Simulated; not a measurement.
Species: neutral curium. Configuration: [Rn] 5f8 7s2 (not the ground configuration). Method: Dirac Kohn-Sham, PBEsol, spin-unpolarised, spherical densities, finite nucleus; open shells fill j = l - 1/2 first; Fermi nuclear charge, rms radius 5.8153 fm; computed with a radial shooting solver on a logarithmic mesh with Libxc functionals.

Normalised radial functions P(r) = r R(r) (large component), r in bohr:

r,5d5/2,6s1/2,6p1/2
0.001903,0.0001,0.1084,0.0246
0.002233,0.0002,0.1164,0.0287
0.002621,0.0003,0.1238,0.0334
0.003076,0.0005,0.1303,0.0391
0.003609,0.0007,0.1354,0.0458
0.004236,0.0011,0.1383,0.0536
0.004971,0.0017,0.1383,0.0629
0.005833,0.0027,0.1345,0.0736
0.0069,0.0043,0.1252,0.0865
0.008097,0.0065,0.1103,0.1005
0.009502,0.0100,0.0886,0.1159
0.01115,0.0151,0.0593,0.1322
0.01309,0.0227,0.0224,0.1486
0.01536,0.0337,-0.0212,0.1639
0.01802,0.0494,-0.0694,0.1760
0.02115,0.0715,-0.1186,0.1824
0.02482,0.1018,-0.1629,0.1798
0.02912,0.1420,-0.1949,0.1645
0.03418,0.1934,-0.2059,0.1331
0.04043,0.2594,-0.1856,0.0803
0.04744,0.3314,-0.1305,0.0117
0.05568,0.4060,-0.0414,-0.0694
0.06534,0.4719,0.0710,-0.1523
0.07667,0.5126,0.1846,-0.2199
0.08998,0.5072,0.2676,-0.2512
0.1056,0.4347,0.2858,-0.2270
0.1239,0.2814,0.2152,-0.1376
0.1454,0.0502,0.0581,0.0075
0.1706,-0.2301,-0.1469,0.1742
0.2019,-0.5145,-0.3342,0.3126
0.2369,-0.6961,-0.3996,0.3483
0.278,-0.7151,-0.2998,0.2536
0.3262,-0.5307,-0.0466,0.0397
0.3828,-0.1580,0.2717,-0.2274
0.4492,0.3259,0.5181,-0.4448
0.5272,0.8022,0.5668,-0.5130
0.6186,1.1501,0.3665,-0.3810
0.726,1.2923,-0.0292,-0.0739
0.852,1.2230,-0.4847,0.3159
0.9998,1.0019,-0.8498,0.6708
1.183,0.7042,-1.0301,0.9054
1.388,0.4402,-0.9953,0.9595
1.629,0.2404,-0.8160,0.8685
1.911,0.1136,-0.5774,0.6880
2.243,0.0458,-0.3539,0.4812
2.632,0.0155,-0.1872,0.2975
3.089,0.0043,-0.0846,0.1618
3.625,0.0009,-0.0322,0.0768
4.254,0.0002,-0.0101,0.0313
4.992,0.0000,-0.0025,0.0107
5.905,0.0000,-0.0004,0.0028
6.929,0.0000,-0.0001,0.0006
8.132,0.0000,0.0000,0.0001
9.543,0.0000,0.0000,0.0000
11.2,0.0000,0.0000,0.0000
13.14,0.0000,0.0000,0.0000

5d5/2: eigenvalue -110.90 eV, 2 radial nodes at r = 0.150, 0.404 bohr, <r> = 0.820 bohr, 90 % of the charge inside 1.19 bohr. 6s1/2: eigenvalue -52.053 eV, 5 radial nodes at r = 0.0142, 0.0592, 0.152, 0.334, 0.718 bohr, <r> = 1.36 bohr, 90 % of the charge inside 1.94 bohr. 6p1/2: eigenvalue -31.920 eV, 4 radial nodes at r = 0.0486, 0.144, 0.334, 0.749 bohr, <r> = 1.53 bohr, 90 % of the charge inside 2.21 bohr.

The calculation behind this took 0.16 s of wall time on one thread (processor not recorded).
